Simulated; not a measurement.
Calculated with an electronic-structure code (gas phase, PBE0-D4/def2-TZVP geometries, no zero-point term in ΔE). CBS: MP2 limit from def2 TZ/QZ plus the TZ coupled-cluster correction, frozen cores. DFT in def2-TZVPP. B3LYP here is the variant with VWN-RPA as its local correlation; programs differ in this. def2 core potentials past Kr. For Br, In outer-core shells are correlated without core-valence functions, which leaves a few kJ/mol of doubt a bond. Scalar relativity is left out up to krypton. Each species was taken in one conformer, which may not be the lowest.

`O=CBBr` + `[CH3][InH][O][SiH3]` → `O=CBO[SiH3]` + `[CH3][InH][Br]`  (redistribution)

```json
{"level": "B3LYP-D4", "ΔE (kcal/mol)": "-36.8"}
{"level": "r2SCAN0-D4", "ΔE (kcal/mol)": "-37.7"}
{"level": "PBE", "ΔE (kcal/mol)": "-34.2"}
{"level": "PBE0", "ΔE (kcal/mol)": "-36.8"}
{"level": "CAM-B3LYP", "ΔE (kcal/mol)": "-37.9"}
{"level": "LC-ωPBE", "ΔE (kcal/mol)": "-36.6"}
{"level": "HF/def2-SVP", "ΔE (kcal/mol)": "-44.2"}
{"level": "CCSD(T)/def2-TZVPP", "ΔE (kcal/mol)": "-35.1"}
```

What does CCSD(T)/CBS give? (Estimate.)

Computed: -35.2 kcal/mol. The listed levels differ from it by -1.6, -2.5, 1.0, -1.6, -2.7, -1.4, -9.0, 0.1 kcal/mol.

Largest T1 diagnostic among the species: 0.015.

From r2SCAN to r2SCAN0 (25 % exact exchange), in def2-TZVPP and without D4, ΔE moves by −2.1 kcal/mol. In def2-TZVPP, CCSD(T) changes the Hartree–Fock value by +6.2 kcal/mol (the triples alone add +0.9 kcal/mol) and MP2 changes it by +6.7 kcal/mol.

CCSD(T)/CBS has its own doubt, a few kJ/mol and more with outer-core shells, so smaller differences from it don't rank the levels.

Wall-clock times of runs on species here (6 to 11 atoms): LC-wPBE/def2-TZVPP single point (4 runs), 2.2 to 8 s each on 2 to 4 threads; PBE0-D4/def2-TZVP vibrational analysis (4 runs), 71 s to 4.5 min each on 2 to 4 threads, plus one NVIDIA H100 GPU for one of the runs. They ran on AMD EPYC 7571 or AMD EPYC 7R13 (where recorded). Some hosts and some GPUs were shared with other jobs. The program was a development build.
